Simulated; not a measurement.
Harmonic frequencies (cm⁻¹) at PBE0-D4/def2-TZVP from the program: 79, 124, 137, 149, 223, 499, 544, 560, 603, 631, 640, 844, 881, 1141, 1928, 2618, 2729, 3891.

Each molecule was computed in one conformer, which needn't be the lowest.

Question: Which molecule is it?
A. `O[SiH2]CBr`
B. `[BH2][SnH]([OH])[F]`
C. `BB1C=C1`
D. `O[BH][SnH2][F]`

Answer: B.

Wall times of runs on species here: PBE0-D4/def2-TZVP vibrational analysis (4 runs), 63 s to 1.9 min each. They ran on 2 to 4 threads of various AMD EPYC, Arm Neoverse and Intel Xeon processors. Shared hosts; development build.
